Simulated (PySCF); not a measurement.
SMILES C[Si](O)([Si](C)(C)C)O (C₄H₁₄O₂Si₂) (GFN2-xTB optimised geometry):

```
22

Si    -1.158     0.007     0.000
C     -1.856    -0.901     1.538
C     -1.856    -0.901    -1.538
C     -1.903     1.770     0.000
Si     1.162     0.007     0.000
C      1.903    -1.756    -0.016
O      1.777     0.863     1.245
O      1.777     0.886    -1.229
H     -2.941    -0.935     1.517
H     -1.501    -1.927     1.590
H     -1.565    -0.408     2.461
H     -1.564    -0.408    -2.461
H     -2.941    -0.934    -1.517
H     -1.502    -1.927    -1.590
H     -1.582     2.329     0.874
H     -1.583     2.329    -0.874
H     -2.990     1.753     0.000
H      1.595    -2.329     0.853
H      2.990    -1.724    -0.017
H      1.592    -2.315    -0.893
H      1.709     0.539     2.136
H      1.709     0.577    -2.126
```

Method: PySCF with PBE0/def2-SVP.

### Question
What are the frontier orbital energies and the dipole moment?

### Answer
HOMO-2 -8.38 eV, HOMO-1 -8.32 eV, HOMO -6.82 eV, LUMO 0.61 eV, LUMO+1 1.05 eV; dipole moment 2.10 D.

On the same geometry PBE/def2-SVP (PySCF 2.14.0) gives HOMO-2 -6.95 eV, HOMO-1 -6.92 eV, HOMO -5.51 eV, LUMO -0.18 eV, LUMO+1 0.21 eV; dipole moment 1.87 D.

Meta-Löwdin charges at PBE0/def2-SVP: Si1 0.59, C2 -0.54, C3 -0.54, C4 -0.54, Si5 1.05, C6 -0.59, O7 -0.71, O8 -0.71, H9 0.11, H10 0.11, H11 0.11, H12 0.11, H13 0.11, H14 0.11, H15 0.11, H16 0.11, H17 0.11, H18 0.11, H19 0.12, H20 0.11, H21 0.33, H22 0.33.
